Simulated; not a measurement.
Consider the substitution at a C–B bond: `CSB(O)CF` + `[AlH2][SeH]` → `FC[Se][AlH2]` + `CSBO`.

Computed with an electronic-structure code on PBE0-D4/def2-TZVP structures; ΔE is electronic, products minus reactants. CCSD(T)/CBS is the MP2 limit (def2-TZVPP, def2-QZVPP) plus CCSD(T) − MP2 in def2-TZVPP, frozen cores. DFT in def2-TZVPP. B3LYP here is the variant with VWN-RPA as its local correlation; programs differ in this. For Se outer-core shells are correlated without core-valence functions, which leaves a few kJ/mol of doubt a bond. Scalar relativity is left out up to krypton. Each species was taken in one conformer, which may not be the lowest. Close contacts that the SMILES don't draw, and that count in the energies: Al···F 2.01 Å in `FC[Se][AlH2]`.

(1) Is it downhill or uphill in electronic energy at CCSD(T)/CBS, and by how much? (Best estimate.)

(2) What do these levels give: PBE-D4, r2SCAN-D4, PBE0-D4, B3LYP-D4, ωB97M-V, PBE, B3LYP, HF/def2-TZVPP, MP2/def2-TZVPP, SCS-MP2/def2-TZVPP, SCS-MP2/def2-QZVPP, HF/CBS(def2)? (An estimate is asked.)

Largest T1 diagnostic among the species: 0.013.

## Answers

(1) The calculation gave: Uphill: ΔE = +33.6 kJ/mol.

(2) Computed: PBE-D4 40.1, r2SCAN-D4 39.0, PBE0-D4 42.4, B3LYP-D4 40.3, ωB97M-V 33.7, PBE 39.7, B3LYP 40.0, HF/def2-TZVPP 46.3, MP2/def2-TZVPP 30.7, SCS-MP2/def2-TZVPP 30.4, SCS-MP2/def2-QZVPP 29.5, HF/CBS(def2) 44.4 kJ/mol.

In def2-TZVPP, CCSD(T) changes the Hartree–Fock value by −11.8 kJ/mol (the triples alone add −3.2 kJ/mol) and MP2 changes it by −15.6 kJ/mol.

Wall-clock times of runs on species here (5 to 12 atoms): PBE-D4/def2-TZVPP single point (4 runs), 1.2 to 3.5 s each; r2SCAN-D4/def2-TZVPP single point (4 runs), 2.8 to 7 s each; MP2/def2-QZVPP single point (4 runs), 6.5 to 36 s each; CCSD(T)/def2-TZVPP single point (4 runs), 9.5 s to 7 min each. They ran on 2 to 4 threads of Arm Neoverse V1 or Arm Neoverse V2 (where recorded). Some hosts were shared, so the times are rough. The program was a development build.
